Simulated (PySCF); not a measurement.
C₂H₉BS (SMILES CBC.S), singlet, at a GFN2-xTB geometry; PySCF with CAMB3LYP/6-31G, TDA.

PySCF was given this input:
```python
from pyscf import gto, scf, dft, tdscf

mol = gto.M(
    atom='''
B     0.748763    0.370810   -0.205180
H     1.708849   -0.243772   -0.520304
C     0.808439    1.118671    1.210880
H     1.532446    1.930489    1.161832
H     1.129424    0.466817    2.022710
H    -0.141641    1.565294    1.505444
C    -0.031636    1.135455   -1.381407
H     0.561286    1.993292   -1.694880
H    -1.003318    1.528071   -1.078067
H    -0.186245    0.527870   -2.274488
S    -0.589970   -1.317318    0.222961
H    -1.657813   -0.541976    0.413824
H    -0.908107   -1.527801   -1.054387
''',
    basis='6-31g',
    charge=0,
    spin=0,
    verbose=3,
)

mf = dft.RKS(mol)
mf.xc = 'camb3lyp'
mf.kernel()
td = mf.TDA()
td.nstates = 15
td.kernel()
td.analyze()
```

Question: Predict the main parts of the log of this PySCF run.

Answer: 
```
converged SCF energy = -504.507261055837
Excitation energies (eV)
[ 7.1722863   7.73028938  7.81118166  7.87376682  7.95685493  7.96665473
  8.49365635  8.55844426  9.7103077  10.08522898 10.13807086 10.38290014
 10.40889922 10.71582423 10.8024084 ]

** Singlet excitation energies and oscillator strengths **
Excited State   1:      7.17229 eV    172.87 nm  f=0.0010
Excited State   2:      7.73029 eV    160.39 nm  f=0.0041
Excited State   3:      7.81118 eV    158.73 nm  f=0.0123
Excited State   4:      7.87377 eV    157.46 nm  f=0.0113
Excited State   5:      7.95685 eV    155.82 nm  f=0.0110
Excited State   6:      7.96665 eV    155.63 nm  f=0.0031
Excited State   7:      8.49366 eV    145.97 nm  f=0.0030
Excited State   8:      8.55844 eV    144.87 nm  f=0.0033
Excited State   9:      9.71031 eV    127.68 nm  f=0.8096
Excited State  10:     10.08523 eV    122.94 nm  f=0.0158
Excited State  11:     10.13807 eV    122.30 nm  f=0.0584
Excited State  12:     10.38290 eV    119.41 nm  f=0.0120
Excited State  13:     10.40890 eV    119.11 nm  f=0.0051
Excited State  14:     10.71582 eV    115.70 nm  f=0.0616
Excited State  15:     10.80241 eV    114.77 nm  f=0.0985
```
